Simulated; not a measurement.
BrH5SSi2, SMILES `[SiH3][SiH](S)Br`. The species carries charge 0 and has multiplicity 1.

Cartesian coordinates in Å:
```
Si -0.700 -0.469 1.337
Si 0.300 0.528 -0.523
S 1.261 -1.009 -1.638
Br -1.300 1.555 -1.698
H -1.438 0.571 2.097
H -1.645 -1.514 0.866
H 0.337 -1.085 2.206
H 1.279 1.589 -0.184
H 1.907 -0.166 -2.462
```

Task: What are the harmonic wavenumbers in cm⁻¹ at PBE0-D4/def2-TZVP (finite differences of forces, unscaled)? (An estimate is asked.)

Result: Computed: 77, 94, 121, 150, 203, 354, 455, 484, 502, 551, 693, 759, 782, 874, 932, 933, 2222, 2229, 2238, 2243, 2704.

Task: Is this a minimum?

Result: Yes, all 21 modes are real.

Task: Give the ideal-gas thermochemistry at 298.15 K and 1 bar (rigid rotor, harmonic oscillator; point group C1, symmetry number 1).

Result: Zero-point energy 117.2 kJ/mol; H(298) − E = 140.6 kJ/mol; entropy 381.1 J/(mol·K), of which translation 173.1, rotation 122.7, vibration 85.3; G(298) − E = 27.0 kJ/mol. Modes under 100 cm⁻¹ are hindered rotations or soft bends, so the harmonic entropy is rough.

Task: And at 400, 500, 600, 800 and 1000 K?

Result: 
```csv
T (K),H − E (kJ/mol),S (J/mol/K),G − E (kJ/mol)
400,153.4,417.8,-13.8
500,167.2,448.7,-57.1
600,182.1,475.8,-103.4
800,214.2,521.9,-203.3
1000,248.6,560.2,-311.6
```

Task: Rotational constants (cm⁻¹)?

Result: 0.07065, 0.04253, 0.02836.

Wall times of runs on this molecule (9 atoms): PBE0-D4/def2-TZVP relaxation, 33 s; PBE0-D4/def2-TZVP vibrational analysis, 2.7 min. They ran on 4 threads of Arm Neoverse V1. The hosts were shared with other jobs. The program was a development build.
